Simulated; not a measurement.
A set of 12 reactions (redistribution), with CCSD(T)/CBS values in kJ/mol:

```json
{"reaction": "`OBN[SiH2]O` + `O/C=[CH]\\[AlH2]` → `O/C=C/[SiH2]O` + `OB[NH][AlH2]`", "ΔE": "-20.4"}
{"reaction": "`F[Si](F)(F)BCl` + `[AlH2][SiH3]` → `[SiH3]BCl` + `F[Si](F)(F)[AlH2]`", "ΔE": "4.2"}
{"reaction": "`N[SiH2]CBS` + `[CH3][GeH2][SH]` → `N[SiH2][GeH2][SH]` + `CCBS`", "ΔE": "51.1"}
{"reaction": "`B[Si](Cl)(Cl)Cl` + `C[S][AlH2]` → `B[S][AlH2]` + `C[Si](Cl)(Cl)Cl`", "ΔE": "-178.8"}
{"reaction": "`F[SiH2]C(Cl)Br` + `[CH3][Al]([OH])[SiH3]` → `[CH3][Al]([OH])[SiH2]F` + `[SiH3]C(Cl)Br`", "ΔE": "19.8"}
{"reaction": "`F[Si](F)(F)BCl` + `CS[SiH](N)F` → `N[SiH](F)BCl` + `CS[Si](F)(F)F`", "ΔE": "7.9"}
{"reaction": "`O[C@@H]1S[Si@@H]1O` + `[OH][Nb]([F])([F])([F])[F]` → `O[C@@H]1S[Si@H]1F` + `[OH][Nb]([OH])([F])([F])[F]`", "ΔE": "0.6"}
{"reaction": "`CC[SiH2][AlH2]` + `CBF` → `CC[SiH3]` + `C[B](F)[AlH2]`", "ΔE": "43.6"}
{"reaction": "`CCBO` + `N[CH2][SnH3]` → `NCBO` + `C[CH2][SnH3]`", "ΔE": "-23.0"}
{"reaction": "`BC1C[SiH2]1` + `[CH3][Ge]([NH2])([F])[Cl]` → `B[C@@H]1C[Si@@H]1F` + `[CH3][GeH]([NH2])[Cl]`", "ΔE": "-37.4"}
{"reaction": "`B[Si](O)(F)Cl` + `C=C([SiH3])CC` → `BC(=C)CC` + `O[Si](F)([SiH3])Cl`", "ΔE": "-43.0"}
{"reaction": "`BCB(C)Cl` + `[CH3][SnH3]` → `BCBCl` + `[CH3][SnH2][CH3]`", "ΔE": "22.4"}
```

Program: an electronic-structure code. Geometries: PBE0-D4/def2-TZVP. ΔE: electronic, gas phase. CCSD(T)/CBS adds triple-zeta CCSD(T) − MP2 to the extrapolated MP2 energy (def2 sets, frozen cores). This one scheme is used for every species. Double bonds are as drawn, so ΔE can hold a change between cis and trans. DFT in def2-TZVPP. B3LYP here is the variant with VWN-RPA as its local correlation; programs differ in this. Elements past krypton have def2 core potentials. For Br, Ge, Nb, Sn outer-core shells are correlated without core-valence functions, which leaves a few kJ/mol of doubt a bond. Scalar relativity is left out up to krypton. Each species was taken in one conformer, which may not be the lowest.

(1) Give the mean, mean absolute and largest difference (level minus CCSD(T)/CBS, kJ/mol) for: PBE-D4, PBE0-D4, B3LYP-D4, ωB97X-V, PBE, r2SCAN, B3LYP, MP2/def2-TZVPP, CCSD/def2-TZVPP, CCSD(T)/def2-TZVPP, HF/def2-QZVPP, SCS-MP2/def2-QZVPP, HF/CBS(def2), CCSD/CBS(def2). (Estimate.)

The largest T1 diagnostic in the set is 0.020, for `[OH][Nb]([F])([F])([F])[F]` (customary mark 0.02).

CCSD(T)/CBS is a level of theory with its own doubt, and the functionals carry their triple-zeta basis error, so these figures describe this set and don't rank the functionals.

Results:

(1) Computed: 
```csv
level,mean,mean absolute,largest
PBE-D4,1.8,5.0,9.9
PBE0-D4,1.8,4.0,10.4
B3LYP-D4,0.8,2.8,7.7
ωB97X-V,1.3,2.4,8.4
PBE,1.0,5.0,-13.4
r2SCAN,1.7,3.3,10.4
B3LYP,-0.5,3.9,-11.2
MP2/def2-TZVPP,0.8,2.9,-10.7
CCSD/def2-TZVPP,1.0,1.3,4.1
CCSD(T)/def2-TZVPP,1.3,1.6,4.0
HF/def2-QZVPP,-0.1,4.6,-12.2
SCS-MP2/def2-QZVPP,-0.2,1.7,3.9
HF/CBS(def2),-0.1,4.6,-12.3
CCSD/CBS(def2),-0.3,1.2,-4.0
```

Wall times of runs on species here (7 to 15 atoms): PBE-D4/def2-TZVPP single point (47 runs), 0.9 to 6.5 s each; B3LYP-D4/def2-TZVPP single point (47 runs), 1.2 to 10 s each; wB97X-V/def2-TZVPP single point (47 runs), 2.4 to 16 s each; MP2/def2-QZVPP single point (41 runs), 4.7 to 45 s each; PBE0-D4/def2-TZVP relaxation (47 runs), 4.8 s to 3.1 min each; PBE0-D4/def2-TZVP vibrational analysis (35 runs), 30 s to 5 min each. They ran on 2 to 4 threads of various AMD EPYC, Arm Neoverse and Intel Xeon processors (where recorded). Some hosts were shared, so the times are rough. The program was a development build.
